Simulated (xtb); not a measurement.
xtb input (GFN2-xTB):

```bash
xtb mol.xyz --gfn 2 --ohess tight --chrg 0 --uhf 0
```
mol.xyz:
```
4

Ta     0.29818924     0.30339365     0.42678400
O      1.54403620    -0.45743394    -0.45534329
O     -0.69396907    -0.80722603     1.28080653
Cl    -1.14836509     1.03468271    -1.23887144
```

End of the output:

```
   ------------------------------------------------------------------------
    298.15    0.624869E-02    0.112956E-01    0.372952E-01   -0.259996E-01
   ------------------------------------------------------------------------

         :::::::::::::::::::::::::::::::::::::::::::::::::::::
         ::                  THERMODYNAMIC                  ::
         :::::::::::::::::::::::::::::::::::::::::::::::::::::
         :: total free energy         -14.659815881475 Eh   ::
         ::.................................................::
         :: total energy              -14.633816293127 Eh   ::
         :: zero point energy           0.005046919910 Eh   ::
         :: G(RRHO) w/o ZPVE           -0.031046508258 Eh   ::
         :: G(RRHO) contrib.           -0.025999588348 Eh   ::
         :::::::::::::::::::::::::::::::::::::::::::::::::::::

optimized geometry written to: xtbopt.xyz

           -------------------------------------------------
          | TOTAL ENERGY              -14.633816293127 Eh   |
          | TOTAL ENTHALPY            -14.622520686922 Eh   |
          | TOTAL FREE ENERGY         -14.659815881475 Eh   |
          | GRADIENT NORM               0.000159479108 Eh/α |
          | HOMO-LUMO GAP               1.560132392838 eV   |
           -------------------------------------------------

------------------------------------------------------------------------
------------------------------------------------------------------------
 total:
 SCF:
 ANC optimizer:
 analytical hessian:
```
